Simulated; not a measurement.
Reaction (ligand exchange at the Al–N bond): `O=C=[N][AlH][F]` + PH₃ → `[F][AlH][PH2]` + `N=C=O`

Computed with an electronic-structure code on PBE0-D4/def2-TZVP structures; ΔE is electronic, products minus reactants. CCSD(T)/CBS adds triple-zeta CCSD(T) − MP2 to the extrapolated MP2 energy (def2 sets, frozen cores). This one scheme is used for every species. Functionals use def2-TZVPP. B3LYP here is the variant with VWN-RPA as its local correlation; programs differ in this. HSE06 is defined as in plane-wave codes. One conformer a species, not always the lowest.

`O=C=[N][AlH][F]`:

```xyz
6

O     0.445    2.590   -1.251
C     0.257    1.551   -0.762
N     0.059    0.482   -0.263
Al   -0.205   -1.078    0.497
F     0.672   -1.429    1.839
H    -1.229   -2.116   -0.060
```

PH₃:

```xyz
4

P     0.104   -0.133    0.555
H     0.374   -1.023   -0.517
H     0.711    0.968   -0.104
H    -1.189    0.187    0.066
```

`[F][AlH][PH2]`:

Cartesian coordinates in Å:
```
F 1.886 -0.074 -1.171
Al 0.795 0.504 -0.074
P -0.789 -0.979 0.728
H 0.976 1.996 0.405
H -1.801 0.020 0.689
H -1.068 -1.467 -0.578
```

`N=C=O`:

```xyz
4

N     0.233    0.588   -0.432
C    -0.165   -0.463    0.012
O    -0.555   -1.516    0.304
H     0.487    1.391    0.115
```

```tsv
level	ΔE (kJ/mol)
r2SCAN-D4	95.5
r2SCANh-D4	97.1
revPBE	81.4
BLYP	97.7
B3LYP	103.1
HSE06	89.0
HF/CBS(def2)	126.8
CCSD/CBS(def2)	103.5
```

**Question.** What does CCSD(T)/CBS give? (Best estimate.)

**Answer.** The program gave: +99.2 kJ/mol. The listed levels differ from it by -3.7, -2.1, -17.8, -1.5, 3.9, -10.2, 27.6, 4.3 kJ/mol.

Largest T1 diagnostic among the species: 0.018.

From BLYP to BHLYP (50 % exact exchange), in def2-TZVPP and without D4, ΔE moves by +15.3 kJ/mol. Leaving LDA and LC-ωPBE aside and taking each functional with its dispersion term where it has one, the values, not all of them listed here, spread over 30.5 kJ/mol, from PBE-D4 to BHLYP-D4.

CCSD(T)/CBS has its own doubt, a few kJ/mol and more with outer-core shells, so smaller differences from it don't rank the levels.

Wall-clock times of runs on species here (4 to 6 atoms): PBE0-D4/def2-TZVPP single point (4 runs), 0.65 to 2.9 s each; LC-wPBE/def2-TZVPP single point (2 runs), 1.5 to 2.8 s each; r2SCANh-D4/def2-TZVPP single point (4 runs), 1.4 to 4.8 s each; PBE0-D4/def2-TZVP vibrational analysis (4 runs), 8.5 to 80 s each. They ran on 2 threads of AMD EPYC 7R13 or Intel Xeon at 2.6 GHz (where recorded). Some hosts were shared, so the times are rough. The program was a development build.
